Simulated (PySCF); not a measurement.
The PySCF input:
```python
from pyscf import gto, scf, mp

mol = gto.Mole()
mol.atom = '''
    C    -1.765897   -0.112000   -0.027437
    O    -0.537358   -0.742335   -0.169763
    C     0.667617    0.100549    0.023638
    O     1.687939   -0.546109   -0.122634
    O     0.459777    1.274478    0.290957
    H    -1.605369    0.947152    0.214123
    H    -2.344848   -0.581881    0.781194
    H    -2.342963   -0.184827   -0.961004
'''
mol.basis = '6-311g**'
mol.charge = -1
mol.spin = 0
mol.verbose = 3
mol.build()

mf = scf.RHF(mol)
mf.kernel()

pt = mp.MP2(mf, frozen=5)
pt.kernel()
print('E(MP2) = %.10f' % pt.e_tot)
```

Task: Give the SCF-reference Mulliken (on the basis functions themselves) charges in atom order at the level MP2/6-311G** in PySCF.

Result: C1 0.02, O2 -0.54, C3 0.65, O4 -0.62, O5 -0.64, H6 0.10, H7 0.01, H8 0.01

Task: Predict the number of basis functions from MP2/6-311G**.

Result: 108

Task: What is the computed nuclear repulsion energy (MP2/6-311G**)?

Result: 173.6498 Eh

Task: Estimate the total energy that MP2/6-311G** returns for this input.

Result: -303.054618 Ha

Task: Estimate the SCF-reference HOMO energy that MP2/6-311G** returns for this input.

Result: -5.47 eV

Task: What is the computed MP2 correlation energy (MP2/6-311G**)?

Result: -0.8732 Eh
